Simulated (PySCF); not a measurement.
Isomers of C4HClN2O, one GFN2-xTB conformer each. Single-point energies are computed at PBE0/pcSseg-1 (PySCF, gas phase, no added dispersion term), electronic only.

Question: Rank them by PBE0/pcSseg-1 energy, lowest first (kJ/mol).
A. `N#Cc1conc1Cl`
B. `N#Cc1nc(Cl)co1`
C. `N#CC1=NC=C(Cl)O1`

Answer: B (0.0), C (3.5), A (86.7).

As drawn, the highest has an N–O linkage, which the lowest lacks. Neighbours about 10 kJ/mol apart or less (N#Cc1nc(Cl)co1 and N#Cc1ncc(Cl)o1) can change places with a better method, another conformer or zero-point energy. GFN2-xTB itself gives, in the same order: 0.0, 2.5, 99.7. Both levels put the same isomer lowest; measured from each level's own lowest isomer, the values differ by up to 13.0 kJ/mol (N#Cc1conc1Cl: 99.7 against 86.7).

Question: Which frontier levels, dipoles and rotational constants go with these structures?

Answer: 
| SMILES | HOMO (eV, PBE0/pcSseg-1) | LUMO (eV) | dipole (D) | A, B, C (MHz) |
| --- | --- | --- | --- | --- |
| N#Cc1nc(Cl)co1 | -7.96 | -2.27 | 4.12 | 6137, 962.6, 832.1 |
| N#Cc1ncc(Cl)o1 | -7.89 | -2.19 | 4.11 | 5857, 986.3, 844.1 |
| N#Cc1conc1Cl | -8.79 | -1.90 | 2.18 | 2114, 1948, 1014 |

Question: As an exercise, what shares would exp(−E/RT) give at 2000 K from these electronic energies alone (no entropy, no degeneracies)?

Answer: RT = 16.629 kJ/mol: N#Cc1nc(Cl)co1 55.0 %, N#Cc1ncc(Cl)o1 44.7 %, N#Cc1conc1Cl 0.3 %.

Run times: 3 timed runs behind this (PBE0/pcSseg-1 NMR shielding; inputs of 9 atoms) took 17 to 28 s of wall time each, on one thread of Arm Neoverse V1 (where recorded). Some hosts were shared with other jobs, which can slow a run.
